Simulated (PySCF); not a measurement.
One elementary step

Start structure (CH₄BFO, closed shell), relaxed at PBE0-D4/def2-TZVP:

```
atom    x (Å)    y (Å)    z (Å)
  B1   0.0657  -0.2365  -0.5058
  F2   1.0718  -0.9285  -1.0637
  O3  -1.0434  -0.0184  -1.2495
  H4  -0.9825  -0.3997  -2.1307
  C5   0.2000   0.2873   0.9556
  H6  -0.6859   0.8268   1.2890
  H7   1.0669   0.9492   1.0421
  H8   0.3834  -0.5450   1.6414
```

The step: CH₄BFO ([CH3][B]([OH])[F]) → CH₃BO ([CH3][B][O]) + HF; bonds formed: F2–H4; bonds broken: B1–F2, O3–H4. Computed with PySCF 2.14 with density fitting (its default auxiliary sets; JK sets also for MP2 and CCSD(T)) (basis: def2-TZVPP and def2-QZVPP); correlated methods freeze the cores. Extrapolation: Hartree–Fock as exp(−7.88 √X), correlation as X^−2.97. Energies below are by CCSD(T) at an estimated basis limit (MP2 extrapolated from triple and quadruple zeta, plus CCSD(T) − MP2 in triple zeta).

(1) What are the electronic barrier and the energy of the step, from the start structure to the end structure? (To be estimated.)

No T1 diagnostic of these runs exceeds 0.016.

Answers

(1) The calculation gives: Barrier 57.05 kcal/mol; step energy 35.02 kcal/mol (uphill); reverse barrier, their difference, 22.04 kcal/mol. Barrier and step energy count from the start structure, the reverse barrier from the end structure.

The saddle point: One imaginary mode of 1109i cm⁻¹.
| pair | start (Å) | saddle (Å) | end (Å) |
| --- | --- | --- | --- |
| F2–H4 | 2.37 | 1.10 | 0.94 |
| B1–F2 | 1.34 | 1.78 | 3.81 |
| O3–H4 | 0.96 | 1.34 | 1.69 |

Zero-point energy (harmonic, PBE0-D4): ZPE is 36.79 kcal/mol at the start and 33.13 kcal/mol at the saddle, so the barrier goes from 57.05 to 53.39 kcal/mol.

Labels in which every atom is bracketed show which atoms are joined, not bond orders.

For scale, one of the runs: CCSD(T)/def2-TZVPP, 180 basis functions, launched by `OMP_NUM_THREADS=4 python run.py`. Time: 4 min of wall clock on 4 CPU threads of an Arm Neoverse V2; the host was shared. Peak host memory: 2 GiB.
